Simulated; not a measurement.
Wavefunction ladder for CH$_{7}$BN$_{2}$S, SMILES `NBC(N)S`

```xyz
12

N     0.309    1.843    0.487
B    -0.155    0.832   -0.349
C    -0.080   -0.678    0.087
N    -1.143   -1.493   -0.432
S     1.458   -1.225   -0.797
H     0.347    2.807    0.206
H     0.680    1.678    1.408
H    -0.610    1.115   -1.420
H     0.113   -0.819    1.158
H    -2.035   -1.021   -0.419
H    -1.217   -2.389    0.028
H     2.336   -0.649    0.041
```

Charge 0, multiplicity 1. The geometry is a stationary point of PBE0-D4/def2-TZVP. It is one conformer, not always the lowest. Frozen core, restricted reference, the Gaussian-basis code of the program. CBS rows extrapolate triple and quadruple zeta; past MP2 they add the triple-zeta difference.

| basis | HF (Eh) | MP2 corr. | CCSD corr. | (T) | CCSD(T) total |
| --- | --- | --- | --- | --- | --- |
| def2-SVP | -572.83255 | -0.70026 | -0.75696 | -0.02230 | -573.61181 |
| def2-TZVPP | -573.17470 | -0.88109 | -0.92870 | -0.03910 | -574.14250 |
| def2-QZVPP | -573.19459 | -0.94496 | – | – | – |
| CBS(def2) | -573.19733 | -0.99228 | -1.03988 | as TZ | -574.27631 |

Wall-clock times of runs on this molecule (12 atoms): PBE0-D4/def2-SVP single point, 1.1 s; CCSD(T)/def2-SVP single point, 6 s; PBE0-D4/def2-TZVP relaxation, 43 s; CCSD(T)/def2-TZVPP single point, 2.9 min. They ran on 4 threads (processor not recorded). The program was a development build.
